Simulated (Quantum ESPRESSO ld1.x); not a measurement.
Results of a calculation; reference values are marked as such.
Np36+, 57 electrons, occupied as [Kr] 4d10 4f11.

Level of theory: Dirac Kohn-Sham, LDA (Slater exchange, Perdew-Zunger correlation), spin-unpolarised, spherical densities, point nucleus; open shells are shared between the two j in proportion to 2j + 1 (ld1.x of Quantum ESPRESSO 7.5).

Energy parts (eV):
part                    energy
total                  -767091
kinetic                 950215
electron-nucleus      -1916631
Hartree                 210865
exchange-correlation    -11541

Orbitals (lengths in bohr, moments of r in powers of bohr; <r^-3> diverges for s and p1/2; r(max) is where P^2 peaks):
orbital,occ.,eigenvalue (eV),r(max),<r^-3>,<r^2>
1s1/2,2,-120111,0.0079,-,0.0002536
2s1/2,2,-23530.8,0.048,-,0.003729
2p1/2,2,-22745.4,0.035,-,0.002564
2p3/2,4,-18703.6,0.043,36770,0.003726
3s1/2,2,-6859.77,0.135,-,0.02404
3p1/2,2,-6504.19,0.124,-,0.02156
3p3/2,4,-5565.10,0.142,9218,0.02759
3d3/2,4,-5006.77,0.109,1644,0.02064
3d5/2,6,-4816.84,0.114,1258,0.02223
4s1/2,2,-2596.22,0.297,-,0.1073
4p1/2,2,-2435.33,0.293,-,0.1061
4p3/2,4,-2174.39,0.325,2615,0.1301
4d3/2,4,-1919.85,0.312,447.4,0.1259
4d5/2,6,-1870.25,0.320,334.9,0.1329
4f5/2,4.71429,-1540.43,0.266,86.91,0.1169
4f7/2,6.28571,-1526.49,0.270,81.56,0.1198
5s1/2,0,-1317.07,0.573,-,0.3674
5p1/2,0,-1245.42,0.582,-,0.3793
5p3/2,0,-1153.52,0.631,953.9,0.4410

The highest occupied level is 4f7/2 at -1526.5 eV. Summed over all electrons, <r^2> = 3.998 bohr^2, which gives a Langevin (diamagnetic) susceptibility term of -3.17 x 10^-6 cm^3/mol.

Timing: the run behind this needed 1.2 s on one thread (processor not recorded).
